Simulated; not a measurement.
Nudged elastic band run: CH2FNSn

input.yaml

```yaml
crystal:
  periodic: [false, false, false]
  atoms:
    - { symbol: "N", position_ang: [2.086331, -1.296416, 1.092019] }
    - { symbol: C, position_ang: [1.191928, -0.700779, 0.618794] }
    - { symbol: Sn, position_ang: [-0.434903, 0.40156, -0.251185] }
    - { symbol: F, position_ang: [-1.731956, -0.969615, -0.784145] }
    - { symbol: H, position_ang: [0.11607, 1.154702, -1.697073] }
    - { symbol: H, position_ang: [-1.18537, 1.346448, 0.975591] }
basis:
  gaussian: { orbitals: def2-SVP }
hamiltonian:
  xc: blyp
neb:
  order_check: false
  images: 7
  f_tol: 0.05
  max_iterations: 60
  final_atoms:
    - { symbol: "N", position_ang: [0.74922902, 0.138195, -0.23688775] }
    - { symbol: C, position_ang: [1.85668235, -0.19969106, -0.35436093] }
    - { symbol: Sn, position_ang: [-1.74577886, 0.81204763, -0.23082221] }
    - { symbol: F, position_ang: [-2.25734686, -1.11983595, -0.34183403] }
    - { symbol: H, position_ang: [2.88982135, -0.51923651, -0.45669266] }
    - { symbol: H, position_ang: [-1.45050699, 0.8244209, 1.57459857] }
  initial_path:
    images:
      - { positions_ang: [[2.086331, -1.296416, 1.092019], [1.191928, -0.700779, 0.618794], [-0.434903, 0.40156, -0.251185], [-1.731956, -0.969615, -0.784145], [0.11607, 1.154702, -1.697073], [-1.18537, 1.346448, 0.975591]] }
      - { positions_ang: [[2.09870646, -1.2259701, 0.98864011], [1.17014656, -0.6503167, 0.53155231], [-0.49888749, 0.39266511, -0.30395703], [-1.77766135, -0.97902707, -0.77478211], [0.25366915, 1.00325777, -1.39684732], [-1.20387333, 1.395291, 0.90939504]] }
      - { positions_ang: [[2.11108193, -1.1555242, 0.88526122], [1.14836513, -0.59985441, 0.44431063], [-0.56287199, 0.38377022, -0.35672906], [-1.82336671, -0.98843914, -0.76541922], [0.3912683, 0.85181353, -1.09662164], [-1.22237666, 1.44413399, 0.84319907]] }
      - { positions_ang: [[2.12345739, -1.08507829, 0.78188232], [1.12658369, -0.54939211, 0.35706894], [-0.62685648, 0.37487533, -0.40950109], [-1.86907206, -0.99785121, -0.75605633], [0.52886744, 0.7003693, -0.79639596], [-1.24087999, 1.49297699, 0.77700311]] }
      - { positions_ang: [[2.13583286, -1.01463239, 0.67850343], [1.10480226, -0.49892981, 0.26982725], [-0.69084098, 0.36598044, -0.46227311], [-1.91477741, -1.00726328, -0.74669344], [0.66646659, 0.54892506, -0.49617027], [-1.25938332, 1.54181999, 0.71080715]] }
      - { positions_ang: [[1.7891819, -0.72642554, 0.44965564], [1.29277228, -0.42412013, 0.11378021], [-0.95457545, 0.47749724, -0.40441039], [-2.00041978, -1.03540645, -0.64547859], [1.22230528, 0.28188467, -0.48630087], [-1.30716424, 1.36247022, 0.926755]] }
      - { positions_ang: [[1.44253094, -0.4382187, 0.22080784], [1.4807423, -0.34931044, -0.04226684], [-1.21830992, 0.58901404, -0.34654766], [-2.08606214, -1.06354962, -0.54426374], [1.77814397, 0.01484427, -0.47643147], [-1.35494516, 1.18312044, 1.14270286]] }
      - { positions_ang: [[1.09587998, -0.15001185, -0.00803995], [1.66871233, -0.27450075, -0.19831388], [-1.48204439, 0.70053083, -0.28868494], [-2.1717045, -1.09169278, -0.44304889], [2.33398266, -0.25219612, -0.46656206], [-1.40272607, 1.00377067, 1.35865072]] }
      - { positions_ang: [[0.74922902, 0.138195, -0.23688775], [1.85668235, -0.19969106, -0.35436093], [-1.74577886, 0.81204763, -0.23082221], [-2.25734686, -1.11983595, -0.34183403], [2.88982135, -0.51923651, -0.45669266], [-1.45050699, 0.8244209, 1.57459857]] }
```

Launched with:

```bash
$ dft run input.yaml --threads 1 --pin off --max-ram 2048MiB --backend cpu --events-out ev --progress --plain --runs-dir out
```

Output, in part (warnings, iteration lines):

```
NEB end point (image 0): max|allowed force component| = 1.885e-2 eV/Å (the criterion of neb.relax_end_points is 1.000e-2)
NEB end point (image 8): max|allowed force component| = 1.439e-2 eV/Å (the criterion of neb.relax_end_points is 1.000e-2)
NEB iter   1: max|band force component| = 4.137e3 eV/Å  barrier→ = 602.5397 eV  barrier← = 602.9627 eV  Δτ_max = 0.1999 Å  (327 SCF iters)
NEB iter   2: max|band force component| = 6.083e2 eV/Å  barrier→ = 128.0813 eV  barrier← = 128.5044 eV  Δτ_max = 0.1915 Å  (273 SCF iters)
NEB iter   3: max|band force component| = 4.910e2 eV/Å  barrier→ = 84.7323 eV  barrier← = 85.1553 eV  Δτ_max = 0.1899 Å  (227 SCF iters)
NEB iter   4: max|band force component| = 2.431e2 eV/Å  barrier→ = 39.7343 eV  barrier← = 40.1574 eV  Δτ_max = 0.1999 Å  (237 SCF iters)
NEB iter   5: max|band force component| = 9.646e1 eV/Å  barrier→ = 16.9568 eV  barrier← = 17.3798 eV  Δτ_max = 0.1941 Å  (229 SCF iters)
NEB iter   6: max|band force component| = 5.411e1 eV/Å  barrier→ = 10.9233 eV  barrier← = 11.3463 eV  Δτ_max = 0.2000 Å  (236 SCF iters)
NEB iter   7: max|band force component| = 2.194e1 eV/Å  barrier→ = 4.6091 eV  barrier← = 5.0322 eV  Δτ_max = 0.0980 Å  (231 SCF iters)
NEB iter   8: max|band force component| = 1.312e1 eV/Å  barrier→ = 3.4910 eV  barrier← = 3.9140 eV  Δτ_max = 0.0515 Å  (223 SCF iters)
NEB iter   9: max|band force component| = 8.557e0 eV/Å  barrier→ = 3.0561 eV  barrier← = 3.4791 eV  Δτ_max = 0.0250 Å  (212 SCF iters)
NEB iter  10: max|band force component| = 5.327e0 eV/Å  barrier→ = 2.7654 eV  barrier← = 3.1884 eV  Δτ_max = 0.0509 Å  (214 SCF iters)
NEB iter  11: max|band force component| = 1.812e0 eV/Å  barrier→ = 2.3453 eV  barrier← = 2.7683 eV  Δτ_max = 0.1000 Å  (213 SCF iters)
NEB iter  12: max|band force component| = 1.282e0 eV/Å  barrier→ = 2.1437 eV  barrier← = 2.5667 eV  Δτ_max = 0.1010 Å  (222 SCF iters)
NEB iter  13: max|band force component| = 1.018e0 eV/Å  barrier→ = 1.9602 eV  barrier← = 2.3832 eV  Δτ_max = 0.0991 Å  (232 SCF iters)
NEB iter  14: max|band force component| = 1.232e0 eV/Å  barrier→ = 1.9718 eV  barrier← = 2.3948 eV  Δτ_max = 0.2000 Å  (233 SCF iters)
NEB iter  15: max|band force component| = 2.537e0 eV/Å  barrier→ = 1.9663 eV  barrier← = 2.3894 eV  Δτ_max = 0.1041 Å  (227 SCF iters)
NEB iter  16: max|band force component| = 1.788e0 eV/Å  barrier→ = 1.8755 eV  barrier← = 2.2986 eV  Δτ_max = 0.1038 Å  (224 SCF iters)
NEB iter  17: max|band force component| = 3.705e0 eV/Å  barrier→ = 1.6449 eV  barrier← = 2.0680 eV  Δτ_max = 0.0510 Å  (230 SCF iters)
NEB iter  18: max|band force component| = 2.582e0 eV/Å  barrier→ = 1.4562 eV  barrier← = 1.8792 eV  Δτ_max = 0.0506 Å  (212 SCF iters)
NEB iter  19: max|band force component| = 1.965e0 eV/Å  barrier→ = 1.2720 eV  barrier← = 1.6950 eV  Δτ_max = 0.0252 Å  (211 SCF iters)
NEB iter  20: max|band force component| = 1.239e0 eV/Å  barrier→ = 1.1786 eV  barrier← = 1.6017 eV  Δτ_max = 0.0507 Å  (211 SCF iters)
NEB iter  21: max|band force component| = 7.984e-1 eV/Å  barrier→ = 1.0899 eV  barrier← = 1.5129 eV  Δτ_max = 0.1017 Å  (205 SCF iters)
NEB iter  22: max|band force component| = 6.075e-1 eV/Å  barrier→ = 0.9754 eV  barrier← = 1.3985 eV  Δτ_max = 0.1991 Å  (224 SCF iters)
NEB iter  23: max|band force component| = 1.660e0 eV/Å  barrier→ = 1.1026 eV  barrier← = 1.5256 eV  Δτ_max = 0.1021 Å  (238 SCF iters)
NEB iter  24: max|band force component| = 7.187e-1 eV/Å  barrier→ = 1.0415 eV  barrier← = 1.4646 eV  Δτ_max = 0.2000 Å  (219 SCF iters)
NEB iter  25: max|band force component| = 1.195e0 eV/Å  barrier→ = 0.8821 eV  barrier← = 1.3052 eV  Δτ_max = 0.1002 Å  (242 SCF iters)
NEB iter  26: max|band force component| = 6.036e-1 eV/Å  barrier→ = 0.8642 eV  barrier← = 1.2872 eV  Δτ_max = 0.2000 Å  (216 SCF iters)
NEB iter  27: max|band force component| = 1.421e0 eV/Å  barrier→ = 0.8733 eV  barrier← = 1.2963 eV  Δτ_max = 0.1062 Å  (246 SCF iters)
NEB iter  28: max|band force component| = 9.202e-1 eV/Å  barrier→ = 0.8896 eV  barrier← = 1.3127 eV  Δτ_max = 0.1010 Å  (230 SCF iters)
NEB iter  29: max|band force component| = 8.308e-1 eV/Å  barrier→ = 0.9812 eV  barrier← = 1.4042 eV  Δτ_max = 0.1007 Å  (218 SCF iters)
NEB iter  30: max|band force component| = 7.675e-1 eV/Å  barrier→ = 1.1712 eV  barrier← = 1.5942 eV  Δτ_max = 0.1947 Å  (215 SCF iters)
NEB iter  31: max|band force component| = 2.731e0 eV/Å  barrier→ = 1.2149 eV  barrier← = 1.6379 eV  Δτ_max = 0.1002 Å  (219 SCF iters)
NEB iter  32: max|band force component| = 1.016e0 eV/Å  barrier→ = 1.2919 eV  barrier← = 1.7150 eV  Δτ_max = 0.2000 Å  (212 SCF iters)
NEB iter  33: max|band force component| = 1.097e0 eV/Å  barrier→ = 1.2613 eV  barrier← = 1.6843 eV  Δτ_max = 0.1500 Å  (231 SCF iters)
NEB iter  34: max|band force component| = 1.071e0 eV/Å  barrier→ = 1.2870 eV  barrier← = 1.7100 eV  Δτ_max = 0.1942 Å  (220 SCF iters)
NEB iter  35: max|band force component| = 1.500e0 eV/Å  barrier→ = 1.3446 eV  barrier← = 1.7676 eV  Δτ_max = 0.0986 Å  (224 SCF iters)
NEB iter  36: max|band force component| = 1.659e0 eV/Å  barrier→ = 1.4377 eV  barrier← = 1.8607 eV  Δτ_max = 0.0990 Å  (223 SCF iters)
NEB iter  37: max|band force component| = 6.921e0 eV/Å  barrier→ = 1.5552 eV  barrier← = 1.9782 eV  Δτ_max = 0.0496 Å  (225 SCF iters)
NEB iter  38: max|band force component| = 2.027e0 eV/Å  barrier→ = 1.6249 eV  barrier← = 2.0479 eV  Δτ_max = 0.0993 Å  (214 SCF iters)
NEB iter  39: max|band force component| = 2.132e0 eV/Å  barrier→ = 1.7333 eV  barrier← = 2.1563 eV  Δτ_max = 0.1989 Å  (213 SCF iters)
NEB iter  40: max|band force component| = 1.938e0 eV/Å  barrier→ = 2.0983 eV  barrier← = 2.5213 eV  Δτ_max = 0.2000 Å  (227 SCF iters)
NEB iter  41: max|band force component| = 3.937e0 eV/Å  barrier→ = 2.3808 eV  barrier← = 2.8039 eV  Δτ_max = 0.1008 Å  (228 SCF iters)
NEB iter  42: max|band force component| = 4.243e0 eV/Å  barrier→ = 2.3612 eV  barrier← = 2.7842 eV  Δτ_max = 0.0508 Å  (216 SCF iters)
NEB iter  43: max|band force component| = 3.956e0 eV/Å  barrier→ = 2.1510 eV  barrier← = 2.5740 eV  Δτ_max = 0.1029 Å  (203 SCF iters)
NEB iter  44: max|band force component| = 3.818e0 eV/Å  barrier→ = 1.7539 eV  barrier← = 2.1769 eV  Δτ_max = 0.1007 Å  (220 SCF iters)
NEB iter  45: max|band force component| = 3.159e0 eV/Å  barrier→ = 1.3263 eV  barrier← = 1.7493 eV  Δτ_max = 0.1946 Å  (218 SCF iters)
NEB iter  46: max|band force component| = 3.776e0 eV/Å  barrier→ = 1.1295 eV  barrier← = 1.5525 eV  Δτ_max = 0.1997 Å  (232 SCF iters)
NEB iter  47: max|band force component| = 2.475e0 eV/Å  barrier→ = 0.9117 eV  barrier← = 1.3348 eV  Δτ_max = 0.2000 Å  (228 SCF iters)
NEB iter  48: max|band force component| = 3.379e0 eV/Å  barrier→ = 0.8935 eV  barrier← = 1.3165 eV  Δτ_max = 0.0995 Å  (229 SCF iters)
NEB iter  49: max|band force component| = 1.769e0 eV/Å  barrier→ = 0.8729 eV  barrier← = 1.2959 eV  Δτ_max = 0.2000 Å  (222 SCF iters)
NEB iter  50: max|band force component| = 1.170e0 eV/Å  barrier→ = 0.8385 eV  barrier← = 1.2615 eV  Δτ_max = 0.2000 Å  (226 SCF iters)
NEB iter  51: max|band force component| = 1.162e0 eV/Å  barrier→ = 0.8456 eV  barrier← = 1.2687 eV  Δτ_max = 0.1977 Å  (239 SCF iters)
NEB iter  52: max|band force component| = 1.396e0 eV/Å  barrier→ = 0.8704 eV  barrier← = 1.2935 eV  Δτ_max = 0.1968 Å  (242 SCF iters)
NEB iter  53: max|band force component| = 1.182e0 eV/Å  barrier→ = 0.9404 eV  barrier← = 1.3634 eV  Δτ_max = 0.2000 Å  (246 SCF iters)
NEB iter  54: max|band force component| = 1.003e0 eV/Å  barrier→ = 1.1466 eV  barrier← = 1.5697 eV  Δτ_max = 0.2000 Å  (239 SCF iters)
NEB iter  55: max|band force component| = 6.139e-1 eV/Å  barrier→ = 1.4051 eV  barrier← = 1.8281 eV  Δτ_max = 0.1952 Å  (242 SCF iters)
NEB iter  56: max|band force component| = 5.738e-1 eV/Å  barrier→ = 1.9366 eV  barrier← = 2.3596 eV  Δτ_max = 0.2000 Å  (243 SCF iters)
NEB iter  57: max|band force component| = 1.399e0 eV/Å  barrier→ = 2.3628 eV  barrier← = 2.7859 eV  Δτ_max = 0.1006 Å  (239 SCF iters)
NEB iter  58: max|band force component| = 1.223e0 eV/Å  barrier→ = 2.2024 eV  barrier← = 2.6255 eV  Δτ_max = 0.1003 Å  (221 SCF iters)
NEB iter  59: max|band force component| = 7.794e-1 eV/Å  barrier→ = 2.0470 eV  barrier← = 2.4700 eV  Δτ_max = 0.0986 Å  (215 SCF iters)
NEB iter  60: max|band force component| = 7.003e-1 eV/Å  barrier→ = 1.8986 eV  barrier← = 2.3217 eV  CI = image 2  Δτ_max = 0.1959 Å  (217 SCF iters)
Error: NEB band did not converge after 60 iterations: max|band force component| = 7.00e-1 eV/Å (threshold 5.0e-2); raise `neb.max_iterations` in a new run, which can start from the last band evaluated (`neb.initial_path`, with `crystal.atoms` and `neb.final_atoms` set to its first and last images), …
```

It did not converge within its limit. The band didn't meet its force threshold, so its energies are provisional: the largest band force was still 0.70 eV/Å, and over the last iterations the top moved between 1.90 and 2.20 eV. The orbitals stay closed-shell, which can raise the energy where a bond breaks towards radicals; this wasn't checked here.

Final band (atoms are numbered from 1 in the order of the input):

| image | path coordinate (Å) | energy (kJ/mol) | C2–Sn3 (Å) | Sn3–H5 (Å) | C2–H5 (Å) |
| --- | --- | --- | --- | --- | --- |
| 0 | 0.00 | 0.0 | 2.15 | 1.72 | 3.16 |
| 1 | 0.89 | 32.6 | 2.15 | 1.70 | 2.63 |
| 2 | 1.79 | 183.2 | 2.33 | 1.76 | 1.75 |
| 3 | 2.64 | 65.0 | 2.87 | 2.22 | 1.11 |
| 4 | 3.49 | 9.3 | 3.50 | 3.05 | 1.09 |
| 5 | 4.34 | -2.4 | 3.38 | 3.47 | 1.08 |
| 6 | 5.19 | -13.2 | 3.47 | 4.08 | 1.09 |
| 7 | 6.04 | -32.7 | 3.61 | 4.56 | 1.09 |
| 8 | 6.89 | -40.8 | 3.74 | 4.83 | 1.09 |

Run time: 7 min on 1 thread of Intel(R) Xeon(R) Platinum 8488C (Sapphire Rapids), on a shared host, peak memory 0.17 GiB.
